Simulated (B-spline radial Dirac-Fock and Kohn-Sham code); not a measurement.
X-ray scattering factor of Es⁷⁸⁺

System: Es⁷⁸⁺, [Ar] 3d3.

Input of the calculation (task.json; shells as n, l, electrons):

```json
{"items": [{
  "Z": 99,
  "q": 78,
  "cfg": [[1, 0, 2], [2, 0, 2], [2, 1, 6], [3, 0, 2], [3, 1, 6], [3, 2, 3]],
  "A": 252,
  "rrms": 5.8505,
  "do": ["scatter"],
  "s": [0.0, 0.05, 0.1, 0.15, 0.2, 0.25, 0.3, 0.35, 0.4, 0.45, 0.5, 0.6, 0.7, 0.8, 0.9, 1.0, 1.1, 1.2, 1.4, 1.6, 1.8, 2.0, 2.5, 3.0, 3.5, 4.0, 5.0, 6.0],
  "pz": [0, 0.1, 0.14, 0.21, 0.3, 0.44, 0.63, 0.91, 1.3, 1.9, 2.7, 3.9, 5.7, 8.2, 12.0, 17.0, 25.0, 36.0, 52.0, 75.0, 110.0],
  "hv_scatter": [1000, 5000, 10000, 20000, 30000, 50000, 200000, 1000000]
}]}
```

Launch: `python xray_run.py task.json out`

The computed values come from a B-spline atomic structure program: Dirac-Fock densities. f₀ is the Fourier transform of the spherical electron density, S the Waller-Hartree incoherent function, and s = sin θ/λ.

| s (Å⁻¹) | f₀ | S |
| --- | --- | --- |
| 0 | 21.000 | 0.000 |
| 0.05 | 20.996 | 0.004 |
| 0.1 | 20.984 | 0.017 |
| 0.15 | 20.963 | 0.037 |
| 0.2 | 20.934 | 0.066 |
| 0.25 | 20.897 | 0.103 |
| 0.3 | 20.852 | 0.148 |
| 0.35 | 20.800 | 0.201 |
| 0.4 | 20.739 | 0.262 |
| 0.45 | 20.670 | 0.330 |
| 0.5 | 20.594 | 0.406 |
| 0.6 | 20.419 | 0.579 |
| 0.7 | 20.215 | 0.780 |
| 0.8 | 19.984 | 1.005 |
| 0.9 | 19.726 | 1.254 |
| 1 | 19.444 | 1.524 |
| 1.1 | 19.140 | 1.813 |
| 1.2 | 18.815 | 2.118 |
| 1.4 | 18.111 | 2.768 |
| 1.6 | 17.349 | 3.455 |
| 1.8 | 16.546 | 4.163 |
| 2 | 15.719 | 4.876 |
| 2.5 | 13.645 | 6.610 |
| 3 | 11.716 | 8.190 |
| 3.5 | 10.056 | 9.572 |
| 4 | 8.714 | 10.757 |
| 5 | 6.899 | 12.622 |
| 6 | 5.860 | 13.998 |

f₀ starts at the number of electrons, 21, and has fallen to half at s ≈ 3.37 Å⁻¹. The sum of ⟨r²⟩ over the electrons is 0.2236 bohr².
